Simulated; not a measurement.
All-electron atom: Fr34+ in [Kr] 4d10 4f7. Calculated with a radial shooting solver on a logarithmic mesh with Libxc functionals: scalar-relativistic Kohn-Sham, BLYP, spin-polarised, spherical densities, finite nucleus; open shells are filled with parallel spins first (spin-orbit coupling, left out, can overturn this in heavy ions); Fermi nuclear charge, rms radius 5.6951 fm.

Normalised radial functions P(r) = r R(r), r in bohr:

```
   r/bohr * 4d up, o 4f down (the largest magnitude, 1.88, reaches the edge; | marks zero, & curves that meet)
0.0008291                             &
 0.001063                             &
 0.001351                             &
 0.001717                             &
 0.002183                             &
 0.002797                             &
 0.003556                             &
 0.004521                             &
 0.005747                             &
 0.007364                             &
 0.009362                             &
   0.0119                             &
  0.01513                             o*
  0.01939                             o*
  0.02465                             o  *
  0.03133                             o   *
  0.03983                             |o     *
  0.05104                             |o        *
  0.06489                             | o          *
  0.08249                             |   o           *
   0.1049                             |      o        *
   0.1344                             |          *o
   0.1708                             |*                o
   0.2172                 *           |                      o
   0.2761      *                      |                         o
   0.3538  *                          |                       o
   0.4497       *                     |                  o
   0.5717                *            |           o
   0.7268                        *    |    o
   0.9314                            *| o
    1.184                             &
```

4d up: eigenvalue -1661.6 eV, 1 radial node at r = 0.175 bohr, <r> = 0.364 bohr, 90 % of the charge inside 0.533 bohr. 4f down (empty): eigenvalue -1343.4 eV, 0 radial nodes, <r> = 0.348 bohr, 90 % of the charge inside 0.526 bohr.

The run behind this took 0.21 s of wall time on one thread (processor not recorded).
